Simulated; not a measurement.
H4INO2Si, SMILES `N[Si](O)(O)I`. Total charge 0; spin multiplicity 1. I takes the def2 core potential.

```xyz
9

N    -1.300    0.195    0.524
Si    0.208   -0.078   -0.194
O     0.791    1.311   -0.819
O     1.111   -0.760    0.980
I     0.238   -1.582   -2.134
H    -1.679   -0.498    1.149
H    -2.024    0.668    0.009
H     0.814    2.058   -0.214
H     1.841   -1.313    0.698
```

Problem. What are the harmonic wavenumbers in cm⁻¹ at PBE0-D4/def2-TZVP (finite differences of forces, unscaled)? (An estimate is asked.)

Solution. The calculation gave: 155, 170, 223, 229, 260, 292, 327, 393, 410, 462, 792, 813, 852, 880, 958, 997, 1579, 3609, 3705, 3888, 3924.

Problem. Is this a minimum?

Solution. Yes, all 21 modes are real.

Problem. Give the ideal-gas thermochemistry at 298.15 K and 1 bar (rigid rotor, harmonic oscillator; point group C1, symmetry number 1).

Solution. Zero-point energy 149.1 kJ/mol; H(298) − E = 171.6 kJ/mol; entropy 365.4 J/(mol·K), of which translation 175.2, rotation 119.6, vibration 70.6; G(298) − E = 62.6 kJ/mol.

Problem. And at 400, 500, 600, 800 and 1000 K?

Solution. 
| T (K) | H − E (kJ/mol) | S (J/mol/K) | G − E (kJ/mol) |
| --- | --- | --- | --- |
| 400 | 184.3 | 402.1 | 23.5 |
| 500 | 198.1 | 432.9 | -18.3 |
| 600 | 212.9 | 459.7 | -62.9 |
| 800 | 244.1 | 504.5 | -159.5 |
| 1000 | 277.1 | 541.3 | -264.2 |

Wall times of runs on this molecule (9 atoms): PBE0-D4/def2-TZVP relaxation, 31 s; PBE0-D4/def2-TZVP vibrational analysis, 2 min. They ran on 4 threads of Arm Neoverse V2. The hosts were shared, and the program was a development build.
